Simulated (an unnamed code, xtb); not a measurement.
# Isomers of C2H8Si2 in order of energy

13 gas-phase structures of C2H8Si2, found in a search over its isomers (lower ones may exist). Each was relaxed with GFN2-xTB; where two conformers were screened, the lower at r2SCAN-D4/def2-SVP is listed:

A. `C=C([SiH3])[SiH3]`, a singlet
B. `[SiH3]/C=C/[SiH3]`, a singlet
C. `CC(=[SiH2])[SiH3]`, a singlet
D. `[SiH3][C@@H]1C[SiH2]1`, a singlet
E. `CC[SiH2][SiH]`, a singlet
F. `[SiH3]/C=C\[SiH3]`, a singlet
G. `C/[SiH]=C\[SiH3]`, a singlet
H. `C1[SiH2]C[SiH2]1`, a singlet
I. `CC[Si][SiH3]`, a singlet
J. `C1C[SiH2][SiH2]1`, a singlet
K. `C=C[SiH2][SiH3]`, a singlet
L. `C[SiH2]C=[SiH2]`, a singlet
M. `[SiH2]=CC[SiH3]`, a singlet

Estimate their order in r2SCAN-D4/def2-SVP energy at these geometries, lowest first.

Calculated order at r2SCAN-D4/def2-SVP: H (0.0), J (14.8), A (23.3), K (23.4), B (24.4), G (25.4), L (26.3), D (26.5), F (26.7), C (35.7), M (40.5), I (47.7), E (49.8) kcal/mol. Less than 1 kcal/mol parts A and K; K and B; B and G; G and L; L and D; D and F, so the order within those pairs means little.

Energies above the lowest of each column, in kcal/mol; the last columns are at PBE-D3(BJ)/def2-SVP geometries and were run for some of them only (a dash: not run or not comparable):

```json
{"structure": "H", "GFN2-xTB": "0.0", "HF/STO-3G": "0.0", "r2SCAN-D4/def2-SVP": "0.0", "PBE-D3(BJ)/def2-SVP": "0.0", "CCSD(T)/def2-SVP + ΔMP2/def2-TZVPP": "0.0"}
{"structure": "J", "GFN2-xTB": "2.7", "HF/STO-3G": "13.0", "r2SCAN-D4/def2-SVP": "14.8", "PBE-D3(BJ)/def2-SVP": "12.3", "CCSD(T)/def2-SVP + ΔMP2/def2-TZVPP": "17.0"}
{"structure": "A", "GFN2-xTB": "2.4", "HF/STO-3G": "37.2", "r2SCAN-D4/def2-SVP": "23.3", "PBE-D3(BJ)/def2-SVP": "24.5", "CCSD(T)/def2-SVP + ΔMP2/def2-TZVPP": "22.4"}
{"structure": "K", "GFN2-xTB": "9.9", "HF/STO-3G": "34.3", "r2SCAN-D4/def2-SVP": "23.4", "PBE-D3(BJ)/def2-SVP": "–", "CCSD(T)/def2-SVP + ΔMP2/def2-TZVPP": "–"}
{"structure": "B", "GFN2-xTB": "1.4", "HF/STO-3G": "35.6", "r2SCAN-D4/def2-SVP": "24.4", "PBE-D3(BJ)/def2-SVP": "–", "CCSD(T)/def2-SVP + ΔMP2/def2-TZVPP": "–"}
{"structure": "G", "GFN2-xTB": "16.8", "HF/STO-3G": "67.1", "r2SCAN-D4/def2-SVP": "25.4", "PBE-D3(BJ)/def2-SVP": "–", "CCSD(T)/def2-SVP + ΔMP2/def2-TZVPP": "–"}
{"structure": "L", "GFN2-xTB": "16.2", "HF/STO-3G": "67.6", "r2SCAN-D4/def2-SVP": "26.3", "PBE-D3(BJ)/def2-SVP": "–", "CCSD(T)/def2-SVP + ΔMP2/def2-TZVPP": "–"}
{"structure": "D", "GFN2-xTB": "12.1", "HF/STO-3G": "44.1", "r2SCAN-D4/def2-SVP": "26.5", "PBE-D3(BJ)/def2-SVP": "–", "CCSD(T)/def2-SVP + ΔMP2/def2-TZVPP": "–"}
{"structure": "F", "GFN2-xTB": "2.7", "HF/STO-3G": "38.3", "r2SCAN-D4/def2-SVP": "26.7", "PBE-D3(BJ)/def2-SVP": "–", "CCSD(T)/def2-SVP + ΔMP2/def2-TZVPP": "–"}
{"structure": "C", "GFN2-xTB": "14.2", "HF/STO-3G": "77.1", "r2SCAN-D4/def2-SVP": "35.7", "PBE-D3(BJ)/def2-SVP": "–", "CCSD(T)/def2-SVP + ΔMP2/def2-TZVPP": "–"}
{"structure": "M", "GFN2-xTB": "17.4", "HF/STO-3G": "78.5", "r2SCAN-D4/def2-SVP": "40.5", "PBE-D3(BJ)/def2-SVP": "–", "CCSD(T)/def2-SVP + ΔMP2/def2-TZVPP": "–"}
{"structure": "I", "GFN2-xTB": "16.6", "HF/STO-3G": "49.5", "r2SCAN-D4/def2-SVP": "47.7", "PBE-D3(BJ)/def2-SVP": "–", "CCSD(T)/def2-SVP + ΔMP2/def2-TZVPP": "–"}
{"structure": "E", "GFN2-xTB": "17.4", "HF/STO-3G": "57.0", "r2SCAN-D4/def2-SVP": "49.8", "PBE-D3(BJ)/def2-SVP": "–", "CCSD(T)/def2-SVP + ΔMP2/def2-TZVPP": "–"}
```

Every level run on H puts it lowest or level with the lowest. Flexible structures stand in one conformer each, not always the lowest. Frequencies (PBE-D3(BJ)/def2-SVP) were run for A, H, J alone. The ΔMP2 step shifts differences by up to 4.6 kcal/mol, which makes them less sure. ΔMP2 is the change of the MP2 energy from the smaller to the larger basis.

Over these structures GFN2-xTB departs from r2SCAN-D4/def2-SVP by 7.6 kcal/mol on average once a common shift is removed. The r2SCAN-D4/def2-SVP energy: about 3.3 s on a shared host (unnamed code).

Hardware used for the timed runs behind this: 2 threads of Intel Xeon at 2.5 GHz (Skylake/Cascade Lake). The machines were shared, and the unnamed code was a development build.
